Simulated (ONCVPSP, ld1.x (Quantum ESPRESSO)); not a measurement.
## Hardness and transferability of assorted potentials

Generated with ld1.x 7.5 (TM, RRKJ, ultrasoft, PAW), atompaw 4.2 or ONCVPSP 4.0.1. The cutoff is in Ry: for ld1.x and atompaw files where the sum of valence levels is converged to 10 mRy in a Bessel basis, for ONCV files where the hardest occupied wave has 1 mHa per electron of residual kinetic energy. The error is the largest all-electron minus pseudo excitation energy over each file’s own four to seven test configurations (ionisations up to +4, promotions, holes and added fractions of an electron), all of which were solved. The labels leave out finer settings (local radius, basis sizes, second energies), which also bear on the numbers. Spin-polarised tests are not counted. The rows are a selection from randomly drawn settings: files with unsolved tests, undetermined cutoffs or missed reference levels are left out.

A true bound ghost makes a file unfit for plane-wave use even where its test errors are small: the radial tests pick states by their node count and pass the ghost by.

```tsv
element	potential	cutoff (Ry)	largest error (meV)	bound ghosts
Si	TM, PBE, scalar-relativistic, rc 1.75/1.80/0.94 (spd), local s, core correction no, reference 3s2 3p2	15	+74	none
Br	ONCV, LDA (Perdew-Zunger), scalar-relativistic, rc 1.00/1.10/0.70 (spd), local smoothed, core correction yes, reference 3s2 3p6 3d10 4s2 4p5, qcut 10.9/11.9/23.8, projectors 2/2/2	433	-8.3	none
Sr	ONCV, PBE, scalar-relativistic, rc 2.40/2.40/2.35 (spd), local smoothed, core correction yes, reference 4s2 4p6 5s1, qcut 5.8/6.6/4.6, projectors 2/3/2	18	-4.9	none
Xe	ONCV, LDA (Perdew-Zunger), scalar-relativistic, rc 1.25/1.45/1.10 (spd), local d, core correction yes, reference 4s2 4p6 4d10 5s2 5p5.75, qcut 9.2/7.9/17.1, projectors 2/3/0	139	-51	none
Bi	TM, PBE, scalar-relativistic, rc 1.95/2.60/1.05 (spd), local smoothed, core correction yes, reference 5d10 6s2 6p2.5	80	-83	none
Cf	ONCV, PBE, scalar-relativistic, rc 2.95/2.15/2.45/1.35 (spdf), local smoothed, core correction no, reference 5f9 6p6 6d1 7s2, qcut 2.7/6.9/4.5/12.1, projectors 2/3/2/1	124	-318	s, p
```

Problem. Fill in the row for Zr: ONCV, LDA (Perdew-Wang 92), scalar-relativistic, rc 2.70/3.10/2.85 (spd), local smoothed, core correction yes, reference 4d2 5s1.5, qcut 1.9/2.1/4.7, projectors 2/2/2.

Solution. cutoff 17 Ry, largest error -32 meV, bound ghosts: none.

Problem. Fill in the row for Ru: ONCV, Wu-Cohen, scalar-relativistic, rc 2.00/1.10/2.25 (spd), local smoothed, core correction yes, reference 4s2 4p6 4d7 5s1, qcut 5.9/9.1/6.1, projectors 2/2/2.

Solution. cutoff 71 Ry, largest error +61 meV, bound ghosts: none.

Run times: 8 timed runs behind this needed 3.3 to 7.9 s of wall time each (median 4.2 s), on one thread (processor not recorded).
